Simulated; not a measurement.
trans-[Ti(NCS)2(en)2]+ (C6H16N6S2Ti⁺). The state is a doublet with charge 1. Geometry r2SCAN-D4/def2-SVP; atoms count from 1.

```xyz
31

C    -1.629   -2.745    0.174
C     1.629    2.743   -0.195
C     0.694    0.233    2.976
C    -0.822    0.274    2.940
C    -0.313    0.403   -3.017
C     0.440   -0.908   -2.888
N    -1.020   -1.700    0.125
N     1.021    1.700   -0.123
N     1.188   -0.556    1.823
N    -1.262    0.854    1.650
N    -1.166    0.592   -1.820
N     1.240   -0.890   -1.641
S    -2.423   -4.108    0.240
S     2.423    4.105   -0.289
Ti    0.000    0.000    0.003
H     1.048   -1.555    2.001
H     2.196   -0.421    1.716
H     1.043   -0.174    3.941
H     1.103    1.253    2.880
H    -1.230   -0.749    3.000
H    -1.210    0.837    3.805
H    -1.127    1.869    1.661
H    -2.266    0.699    1.524
H    -1.990   -0.014   -1.882
H    -1.517    1.553   -1.794
H    -0.896    0.418   -3.953
H     0.397    1.246   -3.055
H    -0.270   -1.748   -2.815
H     1.064   -1.079   -3.782
H     2.068   -0.300   -1.769
H     1.586   -1.830   -1.437
```

Single mean-field runs in def2-TZVP are fitted with def2-universal-jkfit.

Problem. Estimate the Mulliken populations of the heavy atoms from the PBE0/def2-TZVP orbitals of the program.

Solution. 
```json
{"atom": "C1", "charge (e)": "0.05", "spin (α − β)": "0.00", "d electrons": "–"}
{"atom": "C2", "charge (e)": "0.05", "spin (α − β)": "0.00", "d electrons": "–"}
{"atom": "C3", "charge (e)": "-0.18", "spin (α − β)": "0.00", "d electrons": "–"}
{"atom": "C4", "charge (e)": "-0.18", "spin (α − β)": "0.00", "d electrons": "–"}
{"atom": "C5", "charge (e)": "-0.18", "spin (α − β)": "0.00", "d electrons": "–"}
{"atom": "C6", "charge (e)": "-0.18", "spin (α − β)": "0.00", "d electrons": "–"}
{"atom": "N7", "charge (e)": "-0.31", "spin (α − β)": "-0.03", "d electrons": "–"}
{"atom": "N8", "charge (e)": "-0.31", "spin (α − β)": "-0.03", "d electrons": "–"}
{"atom": "N9", "charge (e)": "-0.44", "spin (α − β)": "-0.03", "d electrons": "–"}
{"atom": "N10", "charge (e)": "-0.44", "spin (α − β)": "-0.03", "d electrons": "–"}
{"atom": "N11", "charge (e)": "-0.44", "spin (α − β)": "-0.03", "d electrons": "–"}
{"atom": "N12", "charge (e)": "-0.44", "spin (α − β)": "-0.03", "d electrons": "–"}
{"atom": "S13", "charge (e)": "-0.12", "spin (α − β)": "-0.02", "d electrons": "–"}
{"atom": "S14", "charge (e)": "-0.12", "spin (α − β)": "-0.02", "d electrons": "–"}
{"atom": "Ti15", "charge (e)": "0.59", "spin (α − β)": "1.16", "d electrons": "2.39"}
```
Mulliken values depend strongly on the basis.

Problem. Where does the spin sit?

Solution. Summed by element: C 0.03, N -0.16, S -0.04, Ti 1.16, H 0.01, of 1 unpaired in all. Largest on single atoms: Ti15 1.16, N8 -0.03, N7 -0.03.

Problem. And the Mayer bond orders between heavy atoms (over 0.3)?

Solution. N7–Ti15 0.79 (1.99 Å); N8–Ti15 0.79 (1.99 Å); N9–Ti15 0.45 (2.24 Å); N10–Ti15 0.45 (2.24 Å); N11–Ti15 0.45 (2.24 Å); N12–Ti15 0.45 (2.24 Å); C1–N7 2.10 (1.21 Å); C1–S13 2.10 (1.58 Å); C2–N8 2.10 (1.21 Å); C2–S14 2.10 (1.58 Å); C3–C4 1.01 (1.52 Å); C3–N9 0.94 (1.48 Å); C4–N10 0.94 (1.48 Å); C5–C6 1.01 (1.52 Å); C5–N11 0.94 (1.48 Å); C6–N12 0.94 (1.48 Å).
